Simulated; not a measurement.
`[F][GaH][SiH3]` + `O[CH2][ZnH]` → `[SiH3]O[CH2][ZnH]` + `[F][GaH2]` at 500 K and 1 bar (cleavage of the Si–Ga bond).

Isolated molecules relaxed with PBE0-D4/def2-TZVP; ΔE leaves out vibrations. CBS: MP2 limit from def2 TZ/QZ plus the TZ coupled-cluster correction, frozen cores. For Ga outer-core shells are correlated without core-valence functions, which leaves a few kJ/mol of doubt a bond. Scalar relativity is left out up to krypton. One conformer a species, not always the lowest.

```json
{"species": "`[F][GaH][SiH3]`", "CCSD(T)/CBS energy (Eh)": "-2315.24439", "H − E (kJ/mol)": "125.1", "S (J/(mol·K))": "387.3"}
{"species": "`O[CH2][ZnH]`", "CCSD(T)/CBS energy (Eh)": "-1893.96502", "H − E (kJ/mol)": "155.5", "S (J/(mol·K))": "338.3"}
{"species": "`[SiH3]O[CH2][ZnH]`", "CCSD(T)/CBS energy (Eh)": "-2184.28160", "H − E (kJ/mol)": "209.2", "S (J/(mol·K))": "415.5"}
{"species": "`[F][GaH2]`", "CCSD(T)/CBS energy (Eh)": "-2024.95631", "H − E (kJ/mol)": "62.1", "S (J/(mol·K))": "281.4"}
```

H − E and S are ideal-gas, rigid-rotor, harmonic terms from PBE0-D4/def2-TZVP, for one conformer and one mirror image of each species. 1 Eh = 2625.50 kJ/mol, R = 8.31446 J/(mol·K).

Q: By hand: ΔE, ΔH, ΔS and ΔG.

A: ΔE = (-2184.28160) + (-2024.95631) − (-2315.24439) − (-1893.96502) = -0.02850 Eh = -74.8 kJ/mol. Δ(H − E) = 209.2 + 62.1 − 125.1 − 155.5 = -9.3, so ΔH = -84.1 kJ/mol. ΔS = 415.5 + 281.4 − 387.3 − 338.3 = -28.7 J/(mol·K). ΔG = -84.1 − 500 × (-28.7)/1000 = -69.8 kJ/mol.

Q: By hand: the equilibrium constant, and the temperature at which ΔG would vanish if ΔH and ΔS stayed fixed.

A: log₁₀ K = −ΔG/(RT ln 10) = 7.3. ΔG = 0 at ΔH/ΔS = 2930 K, far beyond where these terms or the molecules hold.

ΔH outweighs TΔS. A doubt of 5 kJ/mol in ΔE shifts log₁₀ K by 0.5 here. Other conformers and mirror images would add mixing entropy, several J/(mol·K) or more a flexible species. Modes under 60 cm⁻¹, often nearly free rotors, make the harmonic entropy too high. These are equilibria of isolated gas molecules and say nothing of rates. Largest T1 diagnostic: 0.014 (customary marks: 0.02 for closed shells, 0.045 for open ones).

Wall times of runs on species here (4 to 10 atoms): PBE0-D4/def2-TZVP relaxation (4 runs), 9.5 to 26 s each; PBE0-D4/def2-TZVP vibrational analysis (4 runs), 27 s to 2.2 min each. They ran on 2 to 4 threads of Arm Neoverse V1 or Arm Neoverse V2 (where recorded). Some hosts were shared with other jobs. The program was a development build.
